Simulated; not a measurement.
`C[Si]1([SiH3])CC1`. Total charge 0; spin multiplicity 1.

```xyz
15

C    -0.051   -0.271   -2.030
Si   -0.032   -0.024   -0.178
Si   -2.049    0.096    0.959
C     1.406    0.875    0.580
C     1.430   -0.650    0.782
H    -0.576    0.545   -2.532
H     0.974   -0.301   -2.408
H    -0.542   -1.209   -2.299
H    -2.886    1.233    0.484
H    -2.849   -1.150    0.802
H    -1.757    0.294    2.405
H     1.262    1.478    1.469
H     2.167    1.282   -0.080
H     1.300   -1.005    1.799
H     2.205   -1.193    0.248
```

(1) What are the harmonic wavenumbers in cm⁻¹ at PBE0-D4/def2-TZVP (finite differences of forces, unscaled)? (Best estimate.)

(2) Is this a minimum?

(3) Give the ideal-gas thermochemistry at 298.15 K and 1 bar (rigid rotor, harmonic oscillator; point group Cs, symmetry number 1).

Results:

(1) Computed: 99, 118, 129, 145, 179, 197, 404, 503, 505, 617, 637, 683, 707, 761, 786, 818, 859, 907, 931, 944, 952, 1003, 1025, 1196, 1274, 1418, 1433, 1445, 1454, 2207, 2213, 2220, 3051, 3128, 3132, 3137, 3139, 3201, 3217.

(2) Yes, all 39 modes are real.

(3) Zero-point energy 303.7 kJ/mol; H(298) − E = 328.9 kJ/mol; entropy 374.3 J/(mol·K), of which translation 166.6, rotation 115.3, vibration 92.5; G(298) − E = 217.3 kJ/mol. Modes under 100 cm⁻¹ are hindered rotations or soft bends, so the harmonic entropy is rough.

Wall times of runs on this molecule (15 atoms): PBE0-D4/def2-TZVP relaxation, 20 s; PBE0-D4/def2-TZVP vibrational analysis, 3.6 min. They ran on 4 threads of AMD EPYC 7R13. The hosts were shared, and the program was a development build.
